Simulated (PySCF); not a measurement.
Ga(CO)Cl3, CCl3GaO.
SMILES: `[O+]#[C-]->[Ga]([Cl])([Cl])[Cl]`

A linear-response calculation (PySCF, def2-SVPD basis, gas phase, vertical, core orbitals frozen in the response) gave these numbers; the functional is withheld.

Orbital energies (eV): HOMO-3 -10.97, HOMO-2 -10.86, HOMO-1 -10.85, HOMO -10.54, LUMO -1.63, LUMO+1 -1.62, LUMO+2 -0.43.

```json
{"state": "S1", "E (eV)": "6.17", "f": "0.0046", "main configurations (H = HOMO, L = LUMO)": "H→L (93%)"}
{"state": "S2", "E (eV)": "6.18", "f": "0.0046", "main configurations (H = HOMO, L = LUMO)": "H→L+1 (92%)"}
{"state": "S3", "E (eV)": "6.40", "f": "0.0019", "main configurations (H = HOMO, L = LUMO)": "H-1→L (25%), H-2→L (25%), H-5→L+1 (15%)"}
{"state": "S4", "E (eV)": "6.42", "f": "0.0014", "main configurations (H = HOMO, L = LUMO)": "H-1→L+1 (34%), H-1→L (23%), H-5→L (13%)"}
{"state": "S5", "E (eV)": "6.42", "f": "0.0001", "main configurations (H = HOMO, L = LUMO)": "H-2→L (35%), H-1→L+1 (24%), H-2→L+1 (13%)"}
{"state": "S6", "E (eV)": "6.49", "f": "0.0055", "main configurations (H = HOMO, L = LUMO)": "H-5→L (54%), H-1→L (15%)"}
```

Triplets (Tamm–Dancoff): T1 5.82 eV, H-5→L (76%), H-8→L (10%); T2 5.83 eV, H-5→L+1 (75%), H-8→L+1 (10%); T3 6.07 eV, H→L (85%); T4 6.08 eV, H→L+1 (83%).

Vertical ionisation energy by ΔSCF with the same functional: 11.49 eV. Mean static polarisability: 80.3 au.

Orbitals of the list HOMO-3 to LUMO+2 that lie within 0.01 eV of each other are written together with a slash and their weights summed (≥ marks a lower bound); for degenerate orbitals outside that list single weights are arbitrary.

**Question.** Which of these was used?
A. PBE
B. B3LYP
C. CAM-B3LYP
D. HF

**Answer.** C. CAM-B3LYP is range-separated, 19% exact exchange at short range and 65% at long range (ω = 0.33 bohr⁻¹). In this run −ε(HOMO) = 10.54 eV differs from the ΔSCF value by -0.95 eV, and S1 differs from the orbital gap of 8.91 eV by -2.74 eV. The ratio −ε(HOMO)/IP is 0.92. Small neutral molecules mostly give 0.85 to 0.93 with CAM-B3LYP, 0.5 to 0.7 with PBE, 0.67 to 0.83 with B3LYP; Hartree–Fock can't fall below 1, since the ion's relaxation only lowers the ΔSCF value. The other options: PBE, a GGA without exact exchange; HF, time-dependent Hartree–Fock, 100% exact exchange; B3LYP, a global hybrid with 20% exact exchange.

Computed, not measured: PySCF 2.14.0, density-fitted response routines, TDDFT CAM-B3LYP/def2-SVPD, vertical, gas phase, core orbitals frozen in the response. Geometry: PBE0-D3(BJ)/def2-SVP; no solvent, vibrations or thermal averaging. The CAM-B3LYP/def2-SVPD calculation is non-relativistic and has no spin–orbit coupling, an omission that weighs most on gallium.

Run time: the TDDFT CAM-B3LYP/def2-SVPD run behind this (6 atoms in its input) took 3.2 min on one thread of Intel Xeon Platinum 8259CL, with a peak memory of 0.81 GiB. The host was shared, so the time is rough.
